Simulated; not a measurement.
Results of a calculation; reference values are marked as such.
Question: All-electron atom: Lr XXI in [Hg] 5f3. Code: a radial shooting solver on a logarithmic mesh with Libxc functionals. Model: Dirac Kohn-Sham, PBE, spin-unpolarised, spherical densities, finite nucleus; open shells fill j = l - 1/2 first; Fermi nuclear charge, rms radius 5.95 fm (estimated from 0.836 A^(1/3) + 0.57 fm). Some entries of the table are withheld. Estimate them.

orbital,occ.,eigenvalue (hartree),r(max) (bohr)
1s1/2,2,-5648.901,(1)
2s1/2,2,-1117.276,0.04045
2p1/2,2,-1084.277,0.02771
2p3/2,4,-833.2968,0.03820
3s1/2,2,-304.4422,0.1151
3p1/2,2,-288.8448,(2)
3p3/2,4,-229.3167,(3)
3d3/2,4,(4),0.09608
3d5/2,6,(5),0.1013
4s1/2,2,-94.65015,0.2548
4p1/2,2,-87.28121,0.2496
4p3/2,4,-70.83574,0.2878
4d3/2,4,(6),0.2741
4d5/2,6,(7),0.2844
4f5/2,6,-41.15791,0.2356
4f7/2,8,-40.34101,0.2400
5s1/2,2,-34.47652,0.5123
5p1/2,2,-31.31804,0.5201
5p3/2,4,-26.70639,0.5912
5d3/2,4,(8),0.6152
5d5/2,6,(9),0.6353
6s1/2,2,-16.39490,0.9674
5f5/2,3,-15.57376,0.6845
5f7/2,0,-15.40491,0.6941

Answer: 
(1) 1s1/2 r(max) (bohr): 0.006496
(2) 3p1/2 r(max) (bohr): 0.1056
(3) 3p3/2 r(max) (bohr): 0.1261
(4) 3d3/2 eigenvalue (hartree): -204.8356
(5) 3d5/2 eigenvalue (hartree): -193.6808
(6) 4d3/2 eigenvalue (hartree): -59.25281
(7) 4d5/2 eigenvalue (hartree): -56.37981
(8) 5d3/2 eigenvalue (hartree): -21.97034
(9) 5d5/2 eigenvalue (hartree): -21.23486

The run behind this took 0.19 s of wall time on one thread (processor not recorded).
